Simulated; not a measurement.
Reactions of `C[CH2][Sn][Br]`.

Gas-phase electronic energies from the program, PBE0-D4/def2-TZVP geometries. CCSD(T)/CBS adds triple-zeta CCSD(T) − MP2 to the extrapolated MP2 energy (def2 sets, frozen cores). This one scheme is used for every species. DFT in def2-TZVPP. B3LYP here is the variant with VWN-RPA as its local correlation; programs differ in this. Elements past krypton have def2 core potentials. For As, Br, Cd, Sn outer-core shells are correlated without core-valence functions, which leaves a few kJ/mol of doubt a bond. Scalar relativity is left out up to krypton. Each species was taken in one conformer, which may not be the lowest.

| reaction | B3LYP-D4 (kcal/mol) | CCSD/CBS(def2) (kcal/mol) |
| --- | --- | --- |
| `C[CH2][Sn][Br]` + `C=CCl` → `C[CH2][Sn][Cl]` + `C=CBr` | 2.7 | 2.9 |
| `C[CH2][Sn][Br]` + `N[AsH]O` → `[OH][Sn][Br]` + `CC[AsH]N` | -16.0 | -16.8 |
| `C[CH2][Sn][Br]` + `OC1NCS1` → `CN1CSC1O` + `[CH3][Sn][Br]` | -5.2 | -4.3 |
| `C[CH2][Sn][Br]` + `C=N[SiH2]C` → `C[CH2][Sn][CH3]` + `C=N[SiH2]Br` | 23.8 | 22.0 |
| `C[CH2][Sn][Br]` + `CCCOC` → `[CH3][Sn][Br]` + `CCCOCC` | -4.5 | -4.6 |
| `C[CH2][Sn][Br]` + `[NH2][Cd][Cl]` → `[Cl][Sn][Br]` + `C[CH2][Cd][NH2]` | -4.9 | -1.1 |
| `C[CH2][Sn][Br]` + `O[SiH](O)N[SiH2]F` → `CN([SiH2]F)[SiH](O)O` + `[CH3][Sn][Br]` | 7.1 | 8.4 |

Task: Give the CCSD(T)/CBS values in the same order. (Estimate.)

Result: Computed: 2.8, -16.9, -4.5, 21.7, -4.5, -2.1, 8.3 kcal/mol.

Largest T1 diagnostic: 0.015, for `[OH][Sn][Br]`.

Wall times of runs on species here (3 to 18 atoms): PBE0-D4/def2-TZVPP single point (20 runs), 0.6 to 15 s each on 2 to 4 threads, plus one NVIDIA H100 GPU for 4 of the runs; PBE0-D4/def2-TZVP vibrational analysis (15 runs), 15 s to 3.6 min each on 2 to 4 threads. They ran on various AMD EPYC, Arm Neoverse and Intel Xeon processors (where recorded). Some hosts and some GPUs were shared, and the program was a development build.
